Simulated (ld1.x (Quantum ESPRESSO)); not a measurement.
## silicon (Si) TM: all-electron and pseudo phase curves

silicon, norm-conserving Troullier–Martins (Kleinman–Bylander form), made with ld1.x (Quantum ESPRESSO) 7.5 (PBEsol, non-relativistic). Core [He], reference 2s2 2p6 3s2 3p2. Waves: 2s (bound): rc 0.85 bohr; 2p (bound): rc 0.45 bohr. Local part: all-electron potential smoothed inside 0.65 bohr (lloc = -1). Core correction: a·sin(br)/r model core inside 0.35 bohr.

Occupied shells without a wave of their own: 3p, 3s. They enter only through the test configuration that unscreens the potential, and ld1.x also counts them in the model core charge.

The phase is arctan(r·u′/u) with u = r·R(r), unwrapped; energies in Ry, scanned from -12 to 5 Ry. A pole is an energy at which the radial function vanishes at the test radius. The pseudo phase is shifted by a multiple of π to meet the all-electron one at the reference energy, and phase errors are pseudo minus all-electron; the curves can meet again beyond the range given. Levels narrower than the energy grid can be missing from the lists of poles.

```
channel  radius (bohr)  reference energy (Ry)  poles, all-electron  poles, pseudo  unbroken range about the reference energy with phases within 0.05 rad  phase error 1 Ry above the reference energy (rad)
      s           0.96                 -10.18                -7.63          -7.65                                                        the whole range                                             -0.000
      p           0.96                  -7.02                -4.96          -4.96                                                        the whole range                                             +0.000
```

A Bessel basis up to 400 Ry misses an occupied level by 0.04 Ry, so cutoffs and ghosts were not judged. ld1.x takes every shell without a wave as core, so the model core holds the 3p, 3s electrons as well and exchange and correlation see them twice. This cancels in the reference configuration, but the file is broken for other ones, and its errors say nothing about a proper core correction.

Phases in the p channel:

| E (Ry) | all-electron | pseudo |
| --- | --- | --- |
| -12.00 | 1.107 | 1.107 |
| -11.52 | 1.073 | 1.074 |
| -11.04 | 1.030 | 1.031 |
| -10.56 | 0.974 | 0.975 |
| -10.08 | 0.897 | 0.897 |
| -9.60 | 0.784 | 0.784 |
| -9.12 | 0.608 | 0.609 |
| -8.64 | 0.320 | 0.321 |
| -8.16 | -0.124 | -0.124 |
| -7.68 | -0.625 | -0.625 |
| -7.20 | -0.997 | -0.997 |
| -6.72 | -1.226 | -1.226 |
| -6.24 | -1.370 | -1.370 |
| -5.76 | -1.466 | -1.466 |
| -5.28 | -1.535 | -1.534 |
| -4.80 | -1.587 | -1.586 |
| -4.32 | -1.628 | -1.627 |
| -3.84 | -1.662 | -1.661 |
| -3.36 | -1.691 | -1.690 |
| -2.88 | -1.717 | -1.716 |
| -2.40 | -1.740 | -1.739 |
| -1.92 | -1.761 | -1.760 |
| -1.44 | -1.782 | -1.780 |
| -0.96 | -1.801 | -1.800 |
| -0.48 | -1.820 | -1.818 |
| 0.00 | -1.839 | -1.837 |
| 0.48 | -1.858 | -1.856 |
| 0.96 | -1.878 | -1.875 |
| 1.44 | -1.898 | -1.895 |
| 1.92 | -1.919 | -1.916 |
| 2.40 | -1.942 | -1.938 |
| 2.88 | -1.966 | -1.962 |
| 3.36 | -1.992 | -1.987 |
| 3.84 | -2.021 | -2.014 |
| 4.32 | -2.052 | -2.044 |
| 4.80 | -2.087 | -2.078 |

Time and hardware: the calculation behind this took 2.5 s of wall time on one thread (processor not recorded).
